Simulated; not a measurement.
## Redistribution: C2H5Cl + CH2BrI → C2H4ClI + CH3Br

Species: C2H5Cl (chloroethane) `CCCl`, singlet; CH2BrI `BrCI`, singlet; C2H4ClI `CC(Cl)I`, singlet; CH3Br (bromomethane) `CBr`, singlet. The partners trade H for I; both sit on C, so the bond types are kept.

Shapes, held fixed at every level: PBE0-D4/def2-TZVP. Programs: an electronic-structure code. The zero-point and thermal change to 298 K, harmonic and unscaled (PBE0-D4/def2-TZVP), is -1.2 kJ/mol.

| level | kind | ΔH(298 K) (kJ/mol) | less CCSD(T)/def2-TZVPP | core time (sum over the molecules) |
| --- | --- | --- | --- | --- |
| HF/def2-TZVPP | Hartree–Fock | -2.1 | +6.6 | – |
| SPW92/def2-TZVPP | LDA | -10.2 | -1.5 | 9.5 s |
| PBE-D4/def2-TZVPP | GGA | -8.3 | +0.4 | 18 s |
| r2SCAN-D4/def2-TZVPP | meta-GGA | -9.4 | -0.7 | 31 s |
| wB97M-V/def2-TZVPP | range-separated hybrid | -8.0 | +0.7 | 71 s |
| MP2/def2-TZVPP | perturbation theory | -11.1 | -2.4 | – |
| CCSD(T)/def2-TZVPP | coupled cluster or CI | -8.7 | 0.0 | 8 min |

The highest level, CCSD(T)/def2-TZVPP, gives ΔH(298 K) = -8.7 kJ/mol; the levels span -11.1 to -2.1. The column of differences is taken from that level and isn't an error. No measured value is set beside it here. For atoms past krypton def2 sets carry core potentials with scalar relativity. Relativity is left out for Br. Outer-core shells of Br, I are correlated in most correlated rows, in sets that cover them unevenly. Core time is wall time times threads, on shared x86 and Arm servers, and rough.

Timing: 24 timed runs behind this (inputs of 5 to 8 atoms) needed 0.85 s to 1.7 min of wall time each (median 5 s), on 2 to 4 threads of Arm Neoverse V1 (where recorded). Among them: PBE-D4/def2-TZVPP single point (4 runs), 1.6 to 2.2 s each; PBE0-D4/def2-TZVP vibrational analysis (4 runs), 26 to 94 s each. The times give a sense of scale, and aren't a controlled comparison. Some hosts were shared, and the program was a development build.
